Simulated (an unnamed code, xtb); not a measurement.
**Relative energy of two structures of BBeFH2OSi**

We compare a, a singlet given by its coordinates, with b, `O=B[SiH2][Be][F]`, a singlet. Both are isolated molecules in the gas phase, relaxed with PBE0-D3(BJ)/def2-SVP; the shapes shown needn't be the lowest conformers.

a (Å):

```
atom    x (Å)    y (Å)    z (Å)
   B  -0.9526  -0.1452  -0.7928
  Be   0.8881  -0.4584   1.0408
   F   1.3734  -0.6675   2.3406
   O  -0.2439   0.3241   0.2572
  Si   0.8643  -0.8269  -1.1742
   H   1.4651   0.2284  -2.0827
   H  -2.1047   0.0875  -1.0416
```

Close contacts (Å): B1–O4 1.35, B1–Si5 1.98, Be2–F3 1.40, Be2–O4 1.58, Be2–Si5 2.25, B1–H7 1.20, Si5–H6 1.52.

b (Å):

```yaml
atoms:
  - { symbol: B, position_ang: [-0.8484, -2.7143, 2.4510] }
  - { symbol: Be, position_ang: [-0.0791, 0.4064, 3.5386] }
  - { symbol: F, position_ang: [-0.5353, 1.6762, 3.8677] }
  - { symbol: O, position_ang: [-1.7936, -3.3759, 2.1053] }
  - { symbol: Si, position_ang: [0.6675, -1.5628, 3.0338] }
  - { symbol: H, position_ang: [1.3064, -2.2467, 4.2002] }
  - { symbol: H, position_ang: [1.6447, -1.5291, 1.9023] }
```

Q: Estimate which is lower in electronic energy at CCSD(T)/def2-TZVP, and by roughly how much.

A: The CCSD(T)/def2-TZVP calculation puts structure b lower, by 21.2 kcal/mol.

Level by level:

| level | geometry | E(b) − E(a) (kcal/mol) | departure from the last row (kcal/mol) | job, with rough time for the two |
| --- | --- | --- | --- | --- |
| GFN2-xTB | GFN2-xTB | +6.7 | +27.9 | optimisation |
| HF/STO-3G | GFN2-xTB | −36.0 | −14.8 | single point, 0.38 s |
| r2SCAN-D4/def2-SVP | GFN2-xTB | −22.3 | −1.1 | single point, 2.5 s |
| PBE0-D3(BJ)/def2-SVP | PBE0-D3(BJ)/def2-SVP | −20.0 | +1.2 | optimisation, 29 s |
| HF/def2-TZVP | PBE0-D3(BJ)/def2-SVP | −28.3 | −7.1 | part of the CCSD(T) run |
| MP2/def2-TZVP | PBE0-D3(BJ)/def2-SVP | −22.2 | −1.1 | part of the CCSD(T) run |
| CCSD(T)/def2-TZVP | PBE0-D3(BJ)/def2-SVP | −21.2 |  | single point, 78 s |

GFN2-xTB puts the two in the other order. The largest departure from CCSD(T)/def2-TZVP is that of GFN2-xTB, 27.9 kcal/mol.

With harmonic frequencies from PBE0-D3(BJ)/def2-SVP (ideal gas, rigid rotor, one conformer each, 600 K, 1 atm): the zero-point term adds −0.4 kcal/mol; ΔH is −21.1 and ΔG −24.0 kcal/mol.

The correlated steps freeze 8 core orbitals; the last core shell of Be is correlated, in a basis made for valence electrons. Mirror images aren't counted in ΔG. Programs: unnamed code, xtb 6.7.1; the last row on 2 threads of Arm Neoverse V1 on a shared host.
